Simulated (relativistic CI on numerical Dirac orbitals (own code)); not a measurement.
# Energy levels of Lr²⁺

Calculated at this level of theory: Dirac-Coulomb-Breit CI, orbitals from a KLI potential per configuration, a model potential for QED, valence Slater integrals scaled by 0.85, P86 correlation energy added to each configuration (own radial code, finite nucleus).

Configurations in the expansion (outside the closed core [Rn]): 5f14 7s, 5f14 6d, 5f14 7p, 5f14 7d, 5f14 7f, 5f14 8s, 5f13 7s2, 5f13 7s 6d, 5f14 8p, 5f14 6f, 5f14 9s, 5f14 8d, 5f14 9p. Double excitations out of closed p, d and f shells are left out; levels of such configurations are missing from the list, as are those of other unlisted configurations, and high levels can miss mixing partners.

The lowest level is 5f14 7s 2S_1/2, with 100 % of that term; Hund's rules for 5f14 7s give 2S with J = 1/2, in agreement.

```tsv
No.	Configuration	Term	J	E (eV)	%	Next component (%)	jj configuration (%)
1	5f14 7s	2S	1/2	0.0000	100		7s (100)
2	5f14 6d	2D	3/2	1.9341	100		6d3/2 (100)
3	5f14 6d	2D	5/2	2.4485	100		6d5/2 (100)
4	5f14 7p	2P°	1/2	4.7528	98	2 5f13 7s 6d 2P°	7p1/2 (98)
5	5f14 7p	2P°	3/2	6.5539	99	1 5f13 7s 6d 2P°	7p3/2 (99)
6	5f13 7s 6d	4P°	5/2	9.9521	85	13 4D°	5f7/2^7 7s 6d3/2 (85)
7	5f13 7s 6d	2P°	3/2	10.4668	41	32 4P°	5f7/2^7 7s 6d3/2 (87)
8	5f13 7s 6d	2H°	9/2	10.5287	61	35 4H°	5f7/2^7 7s 6d3/2 (96)
9	5f13 7s 6d	4H°	11/2	10.6526	64	31 2H°	5f7/2^7 7s 6d3/2 (78)
10	5f13 7s2	2F°	7/2	10.6620	95	3 5f13 7s 6d 2F°	5f7/2^7 (95)
11	5f14 8s	2S	1/2	10.7383	100		8s (100)
12	5f13 7s 6d	4D°	7/2	10.8612	53	36 4F°	5f7/2^7 7s 6d3/2 (88)
13	5f13 7s 6d	4F°	5/2	11.0180	30	26 2D°	5f7/2^7 7s 6d3/2 (77)
14	5f13 7s 6d	4H°	13/2	11.0469	100		5f7/2^7 7s 6d5/2 (100)
15	5f13 7s 6d	4F°	9/2	11.1439	55	33 4G°	5f7/2^7 7s 6d3/2 (79)
16	5f13 7s 6d	2G°	7/2	11.2252	41	25 4G°	5f7/2^7 7s 6d3/2 (83)
17	5f13 7s 6d	2D°	3/2	11.3709	64	16 4P°	5f7/2^7 7s 6d5/2 (90)
18	5f13 7s 6d	2F°	5/2	11.5876	47	24 2D°	5f7/2^7 7s 6d5/2 (77)
19	5f13 7s 6d	2P°	1/2	11.6636	44	31 4P°	5f7/2^7 7s 6d5/2 (77)
20	5f13 7s 6d	4F°	9/2	11.7123	36	35 2G°	5f7/2^7 7s 6d5/2 (94)
21	5f13 7s 6d	2F°	7/2	11.7244	30	25 4F°	5f7/2^7 7s 6d5/2 (95)
22	5f13 7s 6d	4G°	11/2	11.7421	78	22 2H°	5f7/2^7 7s 6d5/2 (92)
23	5f14 7d	2D	3/2	11.8024	100		7d3/2 (100)
24	5f14 7d	2D	5/2	11.9932	100		7d5/2 (100)
25	5f13 7s 6d	2P°	3/2	12.0426	53	29 4P°	5f7/2^7 7s 6d5/2 (65)
26	5f13 7s 6d	2H°	11/2	12.1775	88	8 4G°	5f7/2^7 7s 6d5/2 (86)
27	5f14 8p	2P°	1/2	12.4705	92	4 5f13 7s 6d 4P°	8p1/2 (92)
28	5f13 7s 6d	2D°	5/2	12.5033	76	17 2F°	5f7/2^7 7s 6d5/2 (84)
29	5f13 7s 6d	2F°	7/2	12.7618	80	9 2G°	5f7/2^7 7s 6d5/2 (73)
30	5f13 7s 6d	2G°	9/2	12.8674	84	12 2H°	5f7/2^7 7s 6d5/2 (80)
```

Energies count from the lowest computed level; ° marks odd parity. Filled j subshells are mostly left out of the jj labels.

The mean weight of the leading LS term, summed over parents, in these 30 levels is 73 %, and that of the leading jj configuration (from the same eigenvectors) 89 %, so jj coupling describes them better and the LS labels are nominal.

Correlation outside the listed configurations is missing or only estimated: errors of thousands of cm⁻¹ between configurations and terms are usual at this charge. Rates and lifetimes follow the computed energies and can be off by large factors. The fine structure of a lone outer electron comes out too small, for d and f at times inverted, and misplaced configurations move strength between like terms.

LS names give the leading component of a level, which can be under half, so a name can repeat, a term be missing and a line seem to break the LS rules.

Run time: the calculation behind this took 3.6 s of wall time on one thread of Intel Xeon Platinum 8488C (Sapphire Rapids). The host was shared with other jobs.
